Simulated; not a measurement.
A set of 12 reactions (group exchange), with CCSD(T)/CBS values in kJ/mol:

| reaction | ΔE |
| --- | --- |
| `Cl[CH2][AlH][Cl]` + `CB[SiH3]` → `CB([SiH3])CCl` + `[AlH2][Cl]` | -5.5 |
| `C=CSC(F)(F)F` + `C=CC` → `C=C/C=C/C` + `FC(F)(F)S` | -31.5 |
| `C#C[SiH2]C[SiH3]` + `O=C(O)O` → `C#C[SiH2]O` + `O=C(O)C[SiH3]` | -69.4 |
| `N[SiH2][SeH]` + `C=C=CF` → `[SiH3][SeH]` + `C=C=C(N)F` | 99.6 |
| `[CH3][GeH]1[SiH2][SiH2]1` + `C[O][InH2]` → `CC[O][InH2]` + `[SiH2]1[SiH2][GeH2]1` | 17.7 |
| `[AlH2][SeH]` + `N=C=CF` → `N=C=C(F)[SeH]` + `[AlH3]` | 172.4 |
| `CCCC(CC)CC` + `CCCCS` → `CCCCCCCS` + `CCCCC` | 5.2 |
| `CBNBN` + `CC(C)F` → `CBC(C)F` + `CNBN` | 183.0 |
| `Cl[CH2][AlH][Cl]` + `[CH3][GeH3]` → `[CH3][GeH2][AlH][Cl]` + `CCl` | -19.6 |
| `N#Cc1cscn1` + GeH₄ → `N#[C][GeH3]` + `c1cscn1` | -38.4 |
| `C[SiH2]C#N` + `CC` → `CC[SiH2]C` + `C#N` | 55.3 |
| `[SiH3][SiH2][GeH2][SiH2][GeH3]` + HBr → `[GeH3][SiH2][GeH3]` + `[SiH3][SiH2]Br` | -58.4 |

Gas-phase electronic energies from the program, PBE0-D4/def2-TZVP geometries. CCSD(T)/CBS adds triple-zeta CCSD(T) − MP2 to the extrapolated MP2 energy (def2 sets, frozen cores). This one scheme is used for every species. Functionals use def2-TZVPP. Elements past krypton have def2 core potentials. For Br, Ge, In, Se outer-core shells are correlated without core-valence functions, which leaves a few kJ/mol of doubt a bond. Scalar relativity is left out up to krypton. One conformer a species, not always the lowest. Close contacts that the SMILES don't draw, and that count in the energies: Al···Cl 2.46 Å in `Cl[CH2][AlH][Cl]`; Cl···B 2.32 Å in `CB([SiH3])CCl`.

(1) Give the mean, mean absolute and largest difference (level minus CCSD(T)/CBS, kJ/mol) for: PBE-D4, r2SCAN-D4, ωB97X-V, ωB97M-V, B2PLYP, r2SCAN, PBE0, HF/def2-TZVPP, MP2/def2-TZVPP, CCSD/def2-TZVPP, HF/def2-QZVPP, SCS-MP2/def2-QZVPP, HF/CBS(def2), MP2/CBS(def2). (Best estimate.)

The largest T1 diagnostic in the set is 0.017, for `C[O][InH2]` (customary mark 0.02).

CCSD(T)/CBS is a level of theory with its own doubt, and the functionals carry their triple-zeta basis error, so these figures describe this set and don't rank the functionals.

Answers

(1) The calculation gave: 
```
             level  mean  mean absolute  largest
            PBE-D4  -0.4            8.4     18.5
         r2SCAN-D4   1.4            5.1     14.0
           ωB97X-V  -1.0            4.3     -9.6
           ωB97M-V   0.0            3.4      6.9
            B2PLYP  -0.7            4.1     -8.6
            r2SCAN   1.1            5.6     13.1
              PBE0  -0.7            6.6     16.9
     HF/def2-TZVPP  -2.4            8.5    -30.7
    MP2/def2-TZVPP   0.6            3.4     -6.9
   CCSD/def2-TZVPP  -0.5            1.6     -3.3
     HF/def2-QZVPP  -2.5            8.4    -32.2
SCS-MP2/def2-QZVPP  -0.7            2.7     -8.4
      HF/CBS(def2)  -2.6            8.4    -32.4
     MP2/CBS(def2)   0.6            2.6     -4.3
```

Wall-clock times of runs on species here (2 to 26 atoms): PBE-D4/def2-TZVPP single point (47 runs), 0.35 to 9.6 s each on 2 to 6 threads, plus one NVIDIA H100 GPU for 4 of the runs; r2SCAN-D4/def2-TZVPP single point (47 runs), 0.6 to 12 s each on 2 to 6 threads, plus one NVIDIA H100 GPU for 4 of the runs; wB97X-V/def2-TZVPP single point (47 runs), 0.85 to 19 s each on 2 to 6 threads, plus one NVIDIA H100 GPU for 4 of the runs; wB97M-V/def2-TZVPP single point (47 runs), 0.95 to 25 s each on 2 to 6 threads, plus one NVIDIA H100 GPU for 4 of the runs; PBE0-D4/def2-TZVP relaxation (47 runs), 1.1 to 92 s each on 2 to 6 threads, plus one NVIDIA H100 GPU for 5 of the runs; PBE0-D4/def2-TZVP vibrational analysis (35 runs), 2.9 s to 5.3 min each on 2 to 4 threads. They ran on various AMD EPYC, Arm Neoverse and Intel Xeon processors (where recorded). Some hosts and some GPUs were shared, and the program was a development build.
